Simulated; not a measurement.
Reactions of `C=C[SiH2]S`.

Isolated molecules relaxed with PBE0-D4/def2-TZVP; ΔE leaves out vibrations. CBS: MP2 limit from def2 TZ/QZ plus the TZ coupled-cluster correction, frozen cores. This one scheme is used for every species, atoms too. Functionals use def2-TZVPP. Open shells (•) are unrestricted, without spin–orbit coupling. Spin–orbit coupling would lower the free atoms: a little for C, S, Si. Bonds to Ge, Se are less sure, by a few kJ/mol each and by 10 to 20 or more in all where they break to atoms, as the def2 sets lack core-valence functions. Scalar relativity is left out up to krypton. Each species was taken in one conformer, which may not be the lowest.

```
                                                                  reaction  CCSD(T)/CBS(def2) (kJ/mol)
                                  `C=C[SiH2]S` + HCl → `C=C[SiH2]Cl` + H₂S                         -38
                                     `C=C[SiH2]S` → 2 C• + 6 H• + S• + Si•                        3589
                          `C=C[SiH2]S` + `C[SeH]` → `C[Se][SiH2]S` + `C=C`                         -66
`C=C[SiH2]S` + `F[SiH](F)[S][GeH3]` → `C=C[SiH2]S[SiH](F)F` + `[SH][GeH3]`                           1
             `C=C[SiH2]S` + `N[SiH](Cl)Cl` → `C=C[SiH2]N[SiH](Cl)Cl` + H₂S                           ?
                                               `C=C[SiH2]S` → `C[SiH]1CS1`                         -24
                                              `C=C[SiH2]S` → `C1CS[SiH2]1`                           ?
```

**Question.** Fill in the missing values. (An estimate is asked.)

**Answer.** The program gave: `C=C[SiH2]S` + `N[SiH](Cl)Cl` → `C=C[SiH2]N[SiH](Cl)Cl` + H₂S: -1.6 kJ/mol; `C=C[SiH2]S` → `C1CS[SiH2]1`: -10.4 kJ/mol.

Largest T1 diagnostic: 0.012, for `C=C[SiH2]S[SiH](F)F`.

Wall times of runs on species here (2 to 14 atoms): PBE0-D4/def2-TZVPP single point (14 runs), 0.2 to 5.5 s each on 2 to 4 threads, plus one NVIDIA H100 GPU for 2 of the runs; PBE0-D4/def2-TZVP vibrational analysis (10 runs), 1.5 s to 3.6 min each on 2 threads. They ran on various AMD EPYC, Arm Neoverse and Intel Xeon processors (where recorded). Some hosts and some GPUs were shared with other jobs. The program was a development build.
